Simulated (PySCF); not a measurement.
**Nuclear quadrupole coupling in `CC([SiH2]OC=O)=C(F)F`**

C4H6F2O2Si.
Cartesian coordinates in Å at the GFN2-xTB level; atoms count from 1:
```
atom  x, y, z in Å
C1    -0.8733    0.5477    1.1784
C2    -0.8281    0.3944   -0.3131
Si3    0.5754   -0.5455   -1.1615
O4     1.3502   -1.4793   -0.0134
C5     2.1595   -1.0362    0.9184
O6     2.4494    0.1067    1.1012
C7    -1.7658    0.9287   -1.0726
F8    -1.8007    0.8454   -2.4045
F9    -2.8221    1.6257   -0.6588
H10   -1.7452    1.1157    1.4932
H11    0.0268    1.0550    1.5214
H12   -0.9015   -0.4333    1.6505
H13    1.5195    0.3790   -1.7766
H14    0.1006   -1.6255   -2.0123
H15    2.5508   -1.8703    1.5277
```

Field gradients from the PBE0/pcSseg-1 density (PySCF, non-relativistic), principal values in atomic units, ordered |Vxx| ≤ |Vyy| ≤ |Vzz|:

```csv
atom,Vxx,Vyy,Vzz
O4,-0.5139,-0.8108,1.3246
O6,0.5410,1.0767,-1.6177
```

Question: Find the asymmetry η = (Vxx − Vyy)/Vzz and the couplings χ = eQV/h (234.96 MHz × Q in barn × V in au), with Q(17O) = −0.0256 b.

Answer: 
| atom | environment | nucleus | η | χzz (MHz) | χxx (MHz) | χyy (MHz) |
| --- | --- | --- | --- | --- | --- | --- |
| O4 | oxygen singly bound to a carbonyl carbon | 17O | 0.22 | -7.97 | 3.09 | 4.88 |
| O6 | carbonyl oxygen | 17O | 0.33 | 9.73 | -3.25 | -6.48 |

Question: What is Vzz at O4 in SI units (1 au = 9.71736 × 10²¹ V/m²)?

Answer: 1.3246 au = 12.872 × 10²¹ V/m².

Question: And the gradient at the other heavy atoms, for which no coupling is worked out here?

Answer: 
| atom | environment | Vzz (au) | η |
| --- | --- | --- | --- |
| C1 | allylic carbon | 0.146 | 0.26 |
| C2 | fully substituted alkene carbon | 0.115 | 0.74 |
| Si3 | oxygen-bound silicon | 0.724 | 0.48 |
| C5 | carbonyl carbon | 0.424 | 0.95 |
| C7 | =CF2 carbon | 0.452 | 0.07 |
| F8 | vinyl fluorine | 2.885 | 0.05 |
| F9 | vinyl fluorine | 2.907 | 0.09 |

Question: What couplings would deuterons (Q(2H) = 0.00286 b) have in place of the hydrogens, at this geometry?

Answer: 
```
atom  bonded to  bond length (Å)  Vzz (au)     η  χzz (kHz)
 H10         C1            1.087    0.3110  0.05        209
 H11         C1            1.089    0.3048  0.03        205
 H12         C1            1.089    0.3108  0.03        209
 H13        Si3            1.458    0.1626  0.04        109
 H14        Si3            1.455    0.1648  0.02        111
 H15         C5            1.105    0.2731  0.02        184
```

One conformer (not necessarily the lowest) at the GFN2-xTB geometry, without solvent, vibrations or thermal averaging. GFN2-xTB bond lengths can be off by several hundredths of an ångström, more for odd bonds, and the gradients follow them. With so small a basis the couplings can be 20 % off.

Cost: the PBE0/pcSseg-1 NMR shielding run behind this (15 atoms in its input) took 46 s of wall time on one thread (processor not recorded).
